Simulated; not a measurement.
The numbers below are computed, except where a source is named.
Task: These are the eigenvalues of the occupied orbitals of an atom or ion with whole-number occupations (eV). Level of theory: scalar-relativistic Kohn-Sham, BLYP, spin-polarised, spherical densities, finite nucleus; Fermi nuclear charge, rms radius of each element as measured or else 0.836 A^(1/3) + 0.57 fm (a radial shooting solver on a logarithmic mesh with Libxc functionals).

orbital  eigenvalue
1s up     -111644.8
1s down   -111644.5
2s up     -24302.71
2s down   -24280.30
2p up     -21158.94
2p down   -21140.00
3s up     -9074.560
3s down   -9047.026
3p up     -8176.724
3p down   -8149.745
3d up     -7445.132
3d down   -7411.437

Which element is it, and in what charge state? The configuration may be excited. Open shells, if any, are filled with parallel spins first.

Result: Z = 89, actinium, charge +65: Ac65+ in [Ar] 3d6. The list shows which subshells hold electrons but not how many an open one holds; the 1s level, -4102.9 hartree, gives Z - s = 90.6 by -(Z - s)^2/2, which with screening and relativity narrows Z to a few neighbours, and the depths of the outer levels then fix element, charge and occupations together.

Timing: the run behind this took 0.13 s of wall time on one thread (processor not recorded).
